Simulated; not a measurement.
Reactions of `CC(C)CF`.

Gas-phase electronic energies from the program, PBE0-D4/def2-TZVP geometries. CBS: MP2 limit from def2 TZ/QZ plus the TZ coupled-cluster correction, frozen cores. This one scheme is used for every species, atoms too. Open shells (•) are unrestricted, without spin–orbit coupling. Spin–orbit coupling would lower the free atoms: a little for C, F. Elements past krypton have def2 core potentials. For Ge, I, Se outer-core shells are correlated without core-valence functions, so the limit isn't a true one: a few kJ/mol of doubt a bond, and 10 to 20 or more in all where bonds break to atoms. Scalar relativity is left out up to krypton. Each species was taken in one conformer, which may not be the lowest.

Problem. Order these by ΔE at CCSD(T)/CBS, lowest first. (Best estimate.)
A. `CC(C)CF` + `N=CO` → `N=COCF` + `CCC`
B. `CC(C)CF` + `S[SiH2][SeH]` → `CS[SiH2][SeH]` + `CCCF`
C. `CC(C)CF` + `[OH][GeH2][F]` → `CC(C)[O][GeH2][F]` + `CF`
D. `CC(C)CF` → `C[CH]C`• + `[CH2]F`•
E. `CC(C)CF` → 4 C• + F• + 9 H•
F. `CC(C)CF` + HI → `CC(I)CF` + CH₄
G. `CC(C)CF` + CH₃SH → `CC(C)CCS` + H–F

Solution. G (-0.49 eV), F (-0.07 eV), B (+0.15 eV), C (+0.47 eV), A (+0.60 eV), D (+4.21 eV), E (+56.84 eV).

Largest T1 diagnostic: 0.015, for `[CH2]F`•.

Wall-clock times of runs on species here: PBE0-D4/def2-TZVP vibrational analysis (15 runs), 1.2 s to 3.3 min each. They ran on 2 to 4 threads of various AMD EPYC, Arm Neoverse and Intel Xeon processors (where recorded), plus one NVIDIA H100 GPU for one of the runs. Some shared hosts and GPUs; development build.
